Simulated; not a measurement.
Reaction (redistribution): `O[SiH2][CH2][ZnH]` + `[OH][Ga]1[CH2][S]1` → `O[SiH2][Ga]1[CH2][S]1` + `O[CH2][ZnH]`

Program: an electronic-structure code. Geometries: PBE0-D4/def2-TZVP. ΔE: electronic, gas phase. CCSD(T)/CBS adds triple-zeta CCSD(T) − MP2 to the extrapolated MP2 energy (def2 sets, frozen cores). DFT in def2-TZVPP. B3LYP here is the variant with VWN-RPA as its local correlation; programs differ in this. For Ga outer-core shells are correlated without core-valence functions, which leaves a few kJ/mol of doubt a bond. Scalar relativity is left out up to krypton. Each species was taken in one conformer, which may not be the lowest.

```
          level  ΔE (kJ/mol)
         PBE-D4        131.7
       B3LYP-D4        142.4
CCSD/def2-TZVPP        165.6
 MP2/def2-QZVPP        175.3
```

(1) What does CCSD(T)/CBS give? (Best estimate.)

Largest T1 diagnostic among the species: 0.015.

Results:

(1) The program gave: +159.4 kJ/mol. The listed levels differ from it by -27.7, -17.0, 6.2, 15.9 kJ/mol.

The D4 term adds +4.0 kJ/mol with B3LYP and +1.9 kJ/mol with PBE0; it sums over pairs of atoms, weighted by their polarisabilities, and B3LYP, whose exchange is more repulsive, gets the larger term. From PBE to PBE0 (25 % exact exchange), in def2-TZVPP and without D4, ΔE moves by +12.9 kJ/mol.

Wall times of runs on species here (7 to 10 atoms): PBE-D4/def2-TZVPP single point (4 runs), 2.6 to 3.5 s each; PBE0-D4/def2-TZVP vibrational analysis (3 runs), 85 s to 3.5 min each. They ran on 2 to 4 threads of AMD EPYC 7R13 or Arm Neoverse V1 (where recorded). Some hosts were shared, so the times are rough. The program was a development build.
